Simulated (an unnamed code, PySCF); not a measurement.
Ga2(mu-OMe)2(H)4 (C2H10Ga2O2), SMILES C[O][GaH2].[O]([GaH2])C (of the two monomers; the molecule is their bridged dimer), neutral, multiplicity 1. Atoms are numbered in the order given.

```xyz
16

Ga     1.4744    -0.2789     0.0746
Ga    -1.4723     0.2738    -0.1201
O      0.2483     1.2365    -0.2488
C      0.4564     2.5382     0.2879
H      1.3354     2.5480     0.9688
H      0.6349     3.2718    -0.5279
H     -0.4292     2.8703     0.8727
H      2.1925     0.0158     1.4465
H      2.0856    -0.8290    -1.2707
O     -0.2510    -1.2213     0.3331
C     -0.4617    -2.5292    -0.1880
H     -1.4657    -2.8993     0.1085
H     -0.3914    -2.5549    -1.2994
H      0.2928    -3.2300     0.2274
H     -2.2032     0.8401     1.1564
H     -2.0650    -0.0508    -1.5447
```
Charge 0, spin multiplicity 1.

Coordinates come from a PBE-D3(BJ)/def2-SVP optimisation. The isomer is the one that the SMILES or the coordinates give; other isomers of the formula were not compared.

Vertical ionisation energy (IE) and electron affinity (EA) in eV. Rows of orbital energies are one-electron estimates. Where ΔSCF, EOM or ADC give a negative EA the extra electron is unbound and the value depends on the basis.

```
level                                                                        IE          EA
-------------------------------------------------------------------  ----------  ----------
−ε(HOMO), −ε(LUMO), r2SCAN/def2-TZVP (PySCF)                               6.63        0.91
ΔSCF, PBE0/def2-SVPD (unnamed code), final states of multiplicity 2 and 2  (withheld)  (withheld)
```

Task: Some entries are withheld; supply them. (Estimate from the structure and the level; the computed values follow.)

Result: 
- ΔSCF, PBE0/def2-SVPD (unnamed code), final states of multiplicity 2 and 2, IE: 9.42
- ΔSCF, PBE0/def2-SVPD (unnamed code), final states of multiplicity 2 and 2, EA: -0.76

Task: What vertical singlet–triplet gap does ΔSCF give with PBE0/def2-SVPD (unnamed code)? (The exact figures need the calculation; the answer reports its results.)

Result: 5.82 eV (triplet above singlet where positive).
